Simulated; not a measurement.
Reactions of CH$_{6}$O$_{2}$SSi, SMILES `OCO[SiH2]S`.

Program: an electronic-structure code. Geometries: PBE0-D4/def2-TZVP. ΔE: electronic, gas phase. CCSD(T)/CBS adds triple-zeta CCSD(T) − MP2 to the extrapolated MP2 energy (def2 sets, frozen cores). This one scheme is used for every species. DFT in def2-TZVPP. Each species was taken in one conformer, which may not be the lowest.

| reaction | PBE-D4 (kJ/mol) | ωB97M-V (kJ/mol) | B2PLYP (kJ/mol) | CCSD(T)/CBS(def2) (kJ/mol) |
| --- | --- | --- | --- | --- |
| `OCO[SiH2]S` + `N[SiH3]` → `[SiH3]N[SiH2]S` + `OCO` | 26 | 31 | 31 | 29 |
| `OCO[SiH2]S` + CH₃OH → `[SiH3]S` + `OCOCO` | 129 | 138 | 139 | 142 |
| `OCO[SiH2]S` + `CSCN` → `CS[SiH2]S` + `NCOCO` | 60 | 68 | 69 | 69 |
| `OCO[SiH2]S` + `N[SiH3]` → `OCN[SiH3]` + `O[SiH2]S` | -6 | -2 | -5 | -5 |
| `OCO[SiH2]S` + `CC(=S)CF` → `FCC(=S)[SiH2]S` + `COCO` | 146 | 164 | 164 | 162 |
| `OCO[SiH2]S` + `C=C=CO` → `C=C=C(O)[SiH2]S` + `OCO` | 78 | 92 | 91 | 89 |
| `OCO[SiH2]S` + `NC=C=O` → `O=C=CNCO` + `O[SiH2]S` | 4 | 7 | 3 | 2 |
| `OCO[SiH2]S` + `[SiH3]S` → `[SiH3]S[SiH2]S` + `OCO` | 17 | 32 | 36 | 29 |
| `OCO[SiH2]S` + `C[SiH2]B(N)F` → `N[SiH2]OCO` + `C[SiH2]B(F)S` | 59 | 59 | 56 | 55 |
| `OCO[SiH2]S` + HCl → `S[SiH2]Cl` + `OCO` | -8 | 0 | -1 | 0 |

Largest T1 diagnostic: 0.015, for `NC=C=O`.

Wall times of runs on species here: CCSD(T)/def2-TZVPP single point (25 runs), 0.25 s to 7.8 min each. They ran on 2 to 4 threads of various AMD EPYC, Arm Neoverse and Intel Xeon processors (where recorded), plus one NVIDIA H100 GPU for one of the runs. Some shared hosts and GPUs; development build.
